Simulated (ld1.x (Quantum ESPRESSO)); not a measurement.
## Ta (Z = 73): TM pseudisation with PBE, scalar-relativistic reference atom.

tantalum (Ta), norm-conserving Troullier–Martins (Kleinman–Bylander form), made with ld1.x (Quantum ESPRESSO) 7.5 (PBE, scalar-relativistic). Core [Kr] 4d10 4f14, reference 5s2 5p6 5d3 6s2 6p0. Waves: 5s (bound): rc 1.25 bohr; 5d (bound): rc 2.35 bohr; 5p (bound): rc 2.05 bohr. Local part: the p channel. Core correction: Bessel-smoothed model core, default radius (core density twice the valence density).

Occupied shells without a wave of their own: 6s. They enter only through the test configuration that unscreens the potential, and ld1.x also counts them in the model core charge.

All-electron outer shells of the reference configuration (PBE, scalar-relativistic, ld1.x):

```tsv
shell	level (eV)	outermost node (bohr)	outermost maximum (bohr)
4d	-222.19	0.22	0.46
5s	-73.00	0.54	0.98
5p	-39.40	0.58	1.13
4f	-24.70	–	0.44
6s	-5.44	1.32	2.78
5d	-3.59	0.65	1.58
6p	-1.39	1.60	3.89
```

Problem. Is a potential produced?

Solution. No. ld1.x (Quantum ESPRESSO) 7.5 stopped with "run_pseudo: Errors in PS-KS equation": the pseudo-atom solver did not find the valence states with the expected number of nodes, which is the usual sign of a ghost state. Before that it printed "Warning: n=2, l=0 expected 1 nodes, found 2".

The run behind this lasted 1.4 s of wall time on one thread (processor not recorded).
